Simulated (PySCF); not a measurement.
Point groups of optimised structures. The calculation used PBE0/pcSseg-1 in PySCF (dipole) on a GFN2-xTB geometry, gas phase. The symmetry is that of the one conformer found, every atom within 0.08 Å of its image; none is proved a minimum here.

Q: `[CH2:1]=[C:2]([CH:3]1[CH2:4][CH2:5]1)[Si@:6]1([PH2:7])[CH2:8][CH2:9][O:10]1` with C1–C2–C3–C4 150°, C1–C2–Si6–P7 -112°, C2–Si6–P7–H 21° and 114°: symmetry, top, dipole?

A: C1; asymmetric top; symmetry number 1; this conformer is chiral (no improper operation); dipole 1.70 D; A, B, C = 1204, 805.4, 676.0 MHz.

Q: What symmetry has `[CH3:1][C:2](=[O:3])[S:4][SiH3:5]` with C1–C2–S4–Si5 180°, H–C1–C2–O3 0° (nearest H), H–Si5–S4–C2 -65° (nearest H)?

A: Cs; asymmetric top; symmetry number 1; 2 operations, which sort the 11 atoms into 9 sets; dipole 1.11 D, in the ab plane, which is the mirror; A, B, C = 6208, 2313, 1740 MHz; heavy atoms equivalent by symmetry: none.

Q: What symmetry has `[CH3:1][CH2:2][C@@H:3]1[CH2:4][CH2:5][P@@:6]([CH3:7])(=[S:8])[CH2:9]1` with C1–C2–C3–C4 -177°, C2–C3–C4–C5 -174°, C3–C4–C5–P6 41°, C4–C5–P6–C7 90°, C5–P6–C9–C3 -10°?

A: C1; near-prolate asymmetric top; symmetry number 1; this conformer is chiral (no improper operation); dipole 5.15 D; A, B, C = 1964, 681.8, 623.5 MHz.

Time and hardware: 3 timed runs behind this (PBE0/pcSseg-1 NMR shielding; inputs of 11 to 24 atoms) took 11 s to 1.7 min of wall time each, on one thread of Intel Xeon 6975P-C or Intel Xeon Platinum 8259CL (where recorded). Some hosts were shared with other jobs, which can slow a run.
